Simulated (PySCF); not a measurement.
**Ru(NH3)2(CO)3: computed shieldings and shifts**

Ru(NH3)2(CO)3, C3H6N2O3Ru, point group C1.

Geometry:
| atom | x (Å) | y (Å) | z (Å) |
| --- | --- | --- | --- |
| Ru1 | 0.463 | -0.004 | 0.246 |
| N2 | -1.654 | -0.030 | 0.907 |
| H3 | -2.154 | -0.874 | 0.631 |
| H4 | -2.193 | 0.773 | 0.588 |
| H5 | -1.661 | -0.005 | 1.926 |
| N6 | -0.345 | 0.009 | -1.976 |
| H7 | -1.261 | -0.398 | -2.165 |
| H8 | 0.321 | -0.527 | -2.529 |
| H9 | -0.352 | 0.952 | -2.359 |
| C10 | 2.229 | 0.008 | -0.280 |
| O11 | 3.326 | 0.010 | -0.638 |
| C12 | 0.688 | 1.669 | 1.085 |
| O13 | 0.891 | 2.594 | 1.753 |
| C14 | 0.725 | -1.667 | 1.091 |
| O15 | 0.943 | -2.586 | 1.763 |

GIAO calculations in PySCF 2.14.0 with density-fitted response routines on the PBE0-D3(BJ)/def2-SVP structure: isolated species, scalar relativity only through the core potential, equivalent atoms averaged; basis pcSseg-1 (def2-TZVP on Ru).

Question: Give the isotropic shieldings (ppm) with PBE0, wB97X-D.

Answer: 
| atoms | environment | PBE0 | wB97X-D |
| --- | --- | --- | --- |
| O11/O13/O15 | oxygen bonded to C | -102.5 | -105.1 |
| N2/N6 | nitrogen bonded to Ru, 3 H | 273.1 | 275.8 |
| C10/C12/C14 | carbon bonded to O, Ru | -45.5 | -47.4 |
| H3/H4/H5/H7/H8/H9 | hydrogen on a nitrogen bonded to Ru | 29.87 | 30.09 |
| HOMO–LUMO gap (eV) | – | 4.36 | 7.85 |

Question: And the chemical shifts, against references computed in the same way?

Answer: 
```
            atoms  nucleus, reference   PBE0  wB97X-D
      O11/O13/O15       $^{17}$O, H2O  437.1    438.3
            N2/N6       $^{15}$N, NH3   -7.5    -11.8
      C10/C12/C14       $^{13}$C, TMS  230.0    231.9
H3/H4/H5/H7/H8/H9        $^{1}$H, TMS   1.40     1.29
```

Question: Which part of the shielding of O11/O13/O15 depends on the functional?

Answer: Diamagnetic: PBE0 403, wB97X-D 403 ppm; paramagnetic: PBE0 -505, wB97X-D -509 ppm. The diamagnetic part, set mainly by inner electrons, hardly moves; the paramagnetic part goes with low-lying magnetically allowed excitations and carries the spread.

Ru is described by an effective core potential, so it has no shielding of its own here; spin–orbit effects on the atoms bonded to it, which can be large, are absent, and the values of these neighbours are rough. The averaged H atoms aren't alike in the static structure (σ from 29 to 31 ppm); the average presumes fast exchange among these sites. Unscaled 17O shifts of doubly bonded oxygen tend to come out too high, by tens of ppm or more. Experimental scales use liquid or dissolved standards, which lie at an offset from isolated NH3 (liquid NH3: subtract about 20 ppm) and H2O (liquid H2O: subtract about 36 ppm).

Wall times with 15 atoms in the input: PBE0/pcSseg-1 Ru:def2-TZVP NMR shielding, 78 s; wB97X-D/pcSseg-1 Ru:def2-TZVP NMR shielding, 79 s. They ran on one thread of Intel Xeon at 2.7 GHz. Each time covers all that its run computed. The hosts were shared with other jobs.
